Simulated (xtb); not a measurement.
xtb input (GFN1-xTB):

```bash
xtb mol.xyz --gfn 1 --sp --chrg 0 --uhf 1
```
mol.xyz:
```
3

In     0.22968646     0.11637452     0.09396297
F     -0.81330662     0.94863218    -1.36336726
F     -0.43720853    -1.58222678     0.85179110
```

Output:

```
           -------------------------------------------------
          |                Calculation Setup                |
           -------------------------------------------------

           -------------------------------------------------
          |                 G F N 1 - x T B                 |
           -------------------------------------------------

        Reference                      10.1021/acs.jctc.7b00118
      * Hamiltonian:
        H0-scaling (s, p, d)           1.850000    2.250000    2.000000
        zeta-weighting                 0.000000
      * Dispersion:
        s8                             2.400000
        a1                             0.630000
        a2                             5.000000
        s9                             0.000000
      * Repulsion:
        kExp                           1.500000
        rExp                           1.000000
      * Coulomb:
        alpha                          2.000000
        third order                    atomic
        anisotropic                    false
      * Halogen bond correction:
        rad-scale                      1.300000
        damping                        0.440000

          ...................................................
          :                      SETUP                      :
          :.................................................:
          :  # basis functions                  18          :
          :  # atomic orbitals                  17          :
          :  # shells                            7          :
          :  # electrons                        17          :
          :  # halogen bonds                     0          :
          :  max. iterations                   250          :
          :  Hamiltonian                  GFN1-xTB          :
          :  restarted?                      false          :
          :  GBSA solvation                  false          :
          :  PC potential                    false          :
          :  electronic temp.          300.0000000     K    :
          :  accuracy                    1.0000000          :
          :  -> integral cutoff          0.2500000E+02      :
          :  -> integral neglect         0.1000000E-07      :
          :  -> SCF convergence          0.1000000E-05 Eh   :
          :  -> wf. convergence          0.2000000E-04 e    :
          :  Broyden damping             0.4000000          :
          :  net charge                          0          :
          :  unpaired electrons                  1          :
          ...................................................

 iter      E             dE          RMSdq      gap      omega  full diag
   1    -11.8255341 -0.118255E+02  0.320E+00    7.06       0.0  T
   2    -11.8268194 -0.128532E-02  0.202E+00    7.37       1.0  T
   3    -11.8268144  0.497939E-05  0.562E-02    7.43       1.0  T
   4    -11.8268263 -0.119324E-04  0.867E-04    7.40      66.6  T
   5    -11.8268263 -0.280101E-09  0.265E-04    7.40     218.2  T
   6    -11.8268263 -0.296296E-11  0.548E-06    7.40   10528.5  T
   7    -11.8268263  0.355271E-14  0.387E-07    7.40  100000.0  T

   *** convergence criteria satisfied after 7 iterations ***

         #    Occupation            Energy/Eh            Energy/eV
      -------------------------------------------------------------
         1        2.0000           -0.7965974             -21.6765
       ...           ...                  ...                  ...
         3        2.0000           -0.6253054             -17.0154
         4        2.0000           -0.4984663             -13.5640
         5        2.0000           -0.4974033             -13.5350
         6        2.0000           -0.4960056             -13.4970
         7        2.0000           -0.4903335             -13.3427
         8        2.0000           -0.4892492             -13.3131
         9        1.0000           -0.4252306             -11.5711 (HOMO)
        10                         -0.1534205              -4.1748 (LUMO)
        11                         -0.1518455              -4.1319
        12                         -0.1473058              -4.0084
        13                         -0.1396044              -3.7988
        14                         -0.1384835              -3.7683
       ...                                ...                  ...
        17                          0.1769535               4.8151
      -------------------------------------------------------------
                  HL-Gap            0.2718101 Eh            7.3963 eV
             Fermi-level           -0.3732047 Eh          -10.1554 eV

 SCC (total)                   0 d,  0 h,  0 min,  0.002 sec
 SCC setup                      ...        0 min,  0.000 sec (  4.167%)
 Dispersion                     ...        0 min,  0.000 sec (  3.153%)
 classical contributions        ...        0 min,  0.000 sec (  1.063%)
 integral evaluation            ...        0 min,  0.000 sec ( 20.902%)
 iterations                     ...        0 min,  0.001 sec ( 42.443%)
 molecular gradient             ...        0 min,  0.000 sec ( 22.587%)
 printout                       ...        0 min,  0.000 sec (  5.316%)

         :::::::::::::::::::::::::::::::::::::::::::::::::::::
         ::                     SUMMARY                     ::
         :::::::::::::::::::::::::::::::::::::::::::::::::::::
         :: total energy             -11.823364256621 Eh    ::
         :: gradient norm              0.037638236152 Eh/a0 ::
         :: HOMO-LUMO gap              7.396329174774 eV    ::
         ::.................................................::
         :: SCC energy               -11.826826348360 Eh    ::
         :: -> electrostatic           0.046873913686 Eh    ::
         :: repulsion energy           0.003812265678 Eh    ::
         :: dispersion energy         -0.000350173939 Eh    ::
         :: halogen bond corr.         0.000000000000 Eh    ::
         :: add. restraining           0.000000000000 Eh    ::
         :: total charge               0.000000000000 e     ::
         :::::::::::::::::::::::::::::::::::::::::::::::::::::

           -------------------------------------------------
          |                Property Printout                |
           -------------------------------------------------

    * Orbital Energies and Occupations

         #    Occupation            Energy/Eh            Energy/eV
      -------------------------------------------------------------
         1        2.0000           -0.7965974             -21.6765
         2        2.0000           -0.7896618             -21.4878
         3        2.0000           -0.6253054             -17.0154
         4        2.0000           -0.4984663             -13.5640
         5        2.0000           -0.4974033             -13.5350
         6        2.0000           -0.4960056             -13.4970
         7        2.0000           -0.4903335             -13.3427
         8        2.0000           -0.4892492             -13.3131
         9        1.0000           -0.4252306             -11.5711 (HOMO)
        10                         -0.1534205              -4.1748 (LUMO)
        11                         -0.1518455              -4.1319
        12                         -0.1473058              -4.0084
        13                         -0.1396044              -3.7988
        14                         -0.1384835              -3.7683
        15                         -0.1109761              -3.0198
        16                          0.0094897               0.2582
        17                          0.1769535               4.8151
      -------------------------------------------------------------
                  HL-Gap            0.2718101 Eh            7.3963 eV
Note: The following floating-point exceptions are signalling: IEEE_DENORMAL
normal termination of xtb
             Fermi-level           -0.3732047 Eh          -10.1554 eV

  Mulliken/CM5 charges         n(s)   n(p)   n(d)
     1In    0.62611  0.68589   1.766  0.544  0.064
     2F    -0.31306 -0.34294   1.849  5.464  0.000
     3F    -0.31306 -0.34294   1.849  5.464  0.000

Wiberg/Mayer (AO) data.
largest (>0.10) Wiberg bond orders for each atom

 ---------------------------------------------------------------------------
     #   Z sym  total        # sym  WBO       # sym  WBO       # sym  WBO
 ---------------------------------------------------------------------------
     1  49 In   1.399 --     2 F    0.700     3 F    0.700
     2   9 F    0.977 --     1 In   0.700     3 F    0.277
     3   9 F    0.977 --     1 In   0.700     2 F    0.277
 ---------------------------------------------------------------------------

Topologies differ in total number of bonds
Writing topology from bond orders to xtbtopo.mol

 dipole moment from electron density (au)
     X       Y       Z
   1.0970   0.5558   0.4488  total (Debye):    3.327

           -------------------------------------------------
          | TOTAL ENERGY              -11.823364256621 Eh   |
          | GRADIENT NORM               0.037638236152 Eh/α |
          | HOMO-LUMO GAP               7.396329174774 eV   |
           -------------------------------------------------

------------------------------------------------------------------------
------------------------------------------------------------------------
 total:
 SCF:
```
